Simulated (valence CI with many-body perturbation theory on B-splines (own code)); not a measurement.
**Energy levels of Rf³³⁺**

Method: valence CI with perturbative core correlation (CI+MBPT): three valence electrons over a frozen Dirac-Fock core [Xe] 4f14, a basis of 7 s, 7 p, 8 d, 6 f, 4 g, 1 h functions for each j, with the one-electron correlation potential Σ1 (screened to all orders), the two-electron term Σ2, the three-electron term Σ3, Breit, model QED; selected single and double excitations, second order for the rest, scaled by the run's own slope (own B-spline code, finite nucleus).

The last digits are not significant, and no measured levels were compared; by estimate large intervals hold to a few tenths of a per cent, small ones and those within an open d or f shell to about a per cent. Only levels of the ground parity were solved; by the run's estimate the other parity begins above the list, which can be wrong where configurations are misplaced.

Levels 1 to 19 of 19, with energies above the lowest level, (5d3/2^3) J=3/2. "Leading %" is the weight of the configuration and term that name the level; weights of strongly mixed levels are sums over their largest components and can fall short, so below about 35 % the name and the second component can differ from the true leading terms, or belong to a minority configuration. In the jj column 3d3/2^4 stands for four electrons in 3d with j = 3/2. Lifetimes count E1, E2, E3, M1 and M2 decay at the calculated energies, and are blank where another channel may lead or the interval is too uncertain; long ones can be off by a factor of two.

| No. | Configuration | Term | J | E (cm⁻¹) | Leading % | Lifetime | g | Second component | Leading jj |
| --- | --- | --- | --- | --- | --- | --- | --- | --- | --- |
| 1 | 5d3 | 4F | 3/2 | 0 | 42 |  | 0.741 | 40 % 5d3 2D | 5d3/2^3 (99 %) |
| 2 | 5d3 | 4F | 5/2 | 183210 | 80 | 7.15 μs | 1.061 | 17 % 5d3 2D | 5d3/2^2 5d5/2 (99 %) |
| 3 | 5d3 | 4P | 3/2 | 195460 | 38 | 9.15 μs | 1.171 | 33 % 5d3 4F | 5d3/2^2 5d5/2 (99 %) |
| 4 | 5d3 | 2G | 7/2 | 207760 | 50 | 2.22 ms | 1.040 | 29 % 5d3 4F | 5d3/2^2 5d5/2 (98 %) |
| 5 | 5d3 | 2H | 9/2 | 207990 | 48 |  | 1.034 | 41 % 5d3 2G | 5d3/2^2 5d5/2 (100 %) |
| 6 | 5d3 | 4P | 1/2 | 208020 | 57 | 24.0 μs | 1.805 | 43 % 5d3 2P | 5d3/2^2 5d5/2 (100 %) |
| 7 | 5d3 | 2D | 5/2 | 260450 | 47 | 78.9 μs | 1.227 | 28 % 5d3 4P | 5d3/2^2 5d5/2 (98 %) |
| 8 | 5d3 | 4F | 7/2 | 387050 | 69 | 4.04 μs | 1.135 | 28 % 5d3 2G | 5d3/2 5d5/2^2 (99 %) |
| 9 | 5d3 | 4F | 9/2 | 399180 | 49 | 6.90 μs | 1.137 | 40 % 5d3 2H | 5d3/2 5d5/2^2 (99 %) |
| 10 | 5d3 | 4P | 3/2 | 407860 | 40 | 3.58 μs | 1.111 | 37 % 5d3 2D | 5d3/2 5d5/2^2 (100 %) |
| 11 | 5d3 | 2P | 1/2 | 414550 | 57 | 5.35 μs | 1.526 | 43 % 5d3 4P | 5d3/2 5d5/2^2 (100 %) |
| 12 | 5d3 | 4P | 5/2 | 416020 | 46 | 6.43 μs | 1.322 | 32 % 5d3 2D | 5d3/2 5d5/2^2 (98 %) |
| 13 | 5d3 | 2H | 11/2 | 420990 | 100 | 17.5 μs | 1.088 |  | 5d3/2 5d5/2^2 (100 %) |
| 14 | 5d3 | 2D | 5/2 | 438080 | 45 | 11.0 μs | 1.085 | 42 % 5d3 2F | 5d3/2 5d5/2^2 (99 %) |
| 15 | 5d3 | 2F | 7/2 | 438830 | 76 | 13.7 μs | 1.086 | 22 % 5d3 2G | 5d3/2 5d5/2^2 (99 %) |
| 16 | 5d3 | 2D | 3/2 | 483530 | 82 | 7.30 μs | 0.868 | 13 % 5d3 2P | 5d3/2 5d5/2^2 (98 %) |
| 17 | 5d3 | 2G | 9/2 | 602610 | 48 | 3.49 μs | 1.173 | 40 % 5d3 4F | 5d5/2^3 (99 %) |
| 18 | 5d3 | 2P | 3/2 | 630600 | 44 | 3.34 μs | 1.159 | 39 % 5d3 2D | 5d5/2^3 (98 %) |
| 19 | 5d3 | 2D | 5/2 | 654040 | 59 | 2.85 μs | 1.176 | 21 % 5d3 2F | 5d5/2^3 (98 %) |

The ionisation energy to 5d2 3F_2 of the next ion comes out as 1074.8 eV (NIST: 1073 ± 5 eV (theoretical)). All 19 levels together are meant to be complete up to 680210 cm⁻¹.

The run behind this needed 53 s on one thread of Arm Neoverse V2. The host was shared with other jobs.
